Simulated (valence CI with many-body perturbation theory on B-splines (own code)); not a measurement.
## At XXI: what the settings do

Computed by relativistic CI+MBPT: five valence electrons over a frozen Dirac-Fock core [Kr] 4d10 4f14, a basis of 6 s, 6 p, 5 d, 3 f, 1 g functions for each j, with the one-electron correlation potential Σ1 (screened to all orders), the two-electron term Σ2, the three-electron term Σ3, Breit, model QED; selected single and double excitations, second order for the rest, scaled by the run's own slope (own B-spline code, finite nucleus).

No measured spectrum was set against this ion. As an estimate, levels hold to about 250 cm⁻¹ or 0.2 % of their energy and the worst to 1 %, as in measured heavy ions of charge 2 to 7. The list stops below the first excitations out of the core.

The reference run has the lowest level (5s^2 5p1/2^2 5p3/2) J=3/2 and an ionisation energy of 521.388 eV. Its largest variational space holds 10000 state functions.

Levels are named by their leading jj configuration (3d3/2^4 stands for four electrons in 3d with j = 3/2), which in mixed levels can hold well under half, so a name can repeat and another be missing.

Changed runs:
A. three-electron term on → off
B. shift of the energy in Σ1 (hartree) 0 → 6.944
C. averaging of valence orbitals over low configurations on → off
D. box radius (bohr) 7.1109 → 1.31 (bad on purpose)

Excitation energies of the reference run in cm⁻¹, and shifts in cm⁻¹:

```json
{"Level": "(5s^2 5p1/2 5p3/2^2) J=3/2", "Reference": "282107", "A": "-224", "B": "+0.1", "C": "+1.3"}
{"Level": "(5s^2 5p1/2 5p3/2^2) J=5/2", "Reference": "304686", "A": "-82", "B": "+0.6", "C": "+1.4"}
{"Level": "(5s^2 5p1/2 5p3/2^2) J=1/2", "Reference": "333208", "A": "-20", "B": "+1.7", "C": "+0.8"}
{"Level": "(5s^2 5p3/2^3) J=3/2", "Reference": "619743", "A": "-158", "B": "+8.8", "C": "+2.2"}
{"Level": "Ionisation energy (eV)", "Reference": "521.388", "A": "+0.139", "B": "-0.0037", "C": "+0.00091"}
```

Run D: It gave no result. The program said: "need at least one array to concatenate".

Run times: 5 timed runs behind this (1 unconverged or failed) lasted 72 s to 2.1 min of wall time each (median 2.1 min), on one thread of Arm Neoverse N1. The hosts were shared, so the times are rough.
